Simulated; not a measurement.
Correlation energies from several functionals, in hartree. Species: Si3+ [Ne] 3s1; Sb4+ [Kr] 4d10 5s1; Ca16+ [He] 2s2; Po+ [Hg] 6p3; Si3+ [Ne] 3s1. Calculated with a radial shooting solver on a logarithmic mesh with Libxc functionals: non-relativistic Kohn-Sham, exchange-only LDA, spin-polarised, spherical densities, point nucleus. Every spin shell is full or empty, so the densities are truly spherical. Functionals are evaluated on that one density, not self-consistently.

functional,Si3+,Sb4+,Ca16+,Po+,Si3+
PW92,-0.90734,-4.6699,-0.41395,-8.6955,-0.90734
PZ,-0.90430,-4.6679,-0.41393,-8.7018,-0.90430
Wigner,-0.54678,-2.5226,-0.21818,-4.4273,-0.54678
PBE,-0.39956,-2.5894,-0.10934,-5.1270,-0.39956
PBEsol,-0.47360,-2.9272,-0.13745,-5.7371,-0.47360
LYP,-0.45485,-2.4519,-0.13829,-4.5038,-0.45485
P86,-0.45186,-2.9301,-0.20884,-5.7613,-0.45186
PW91,-0.44470,-2.8029,-0.13815,-5.5003,-0.44470
AM05,-0.81870,-4.3559,-0.36336,-8.2029,-0.81870
OP (B88),-0.44234,-2.3918,-0.15987,-4.4135,-0.44234
revTPSS,-0.41054,-2.6167,-0.11509,-5.1651,-0.41054
SCAN,-0.39815,-2.5741,-0.11595,-5.1587,-0.39815
B95,-0.47974,-3.1848,-0.18006,-6.3686,-0.47974

Timing: 5 timed runs behind this took 0.1 to 0.43 s of wall time each (median 0.19 s), on one thread (processor not recorded).
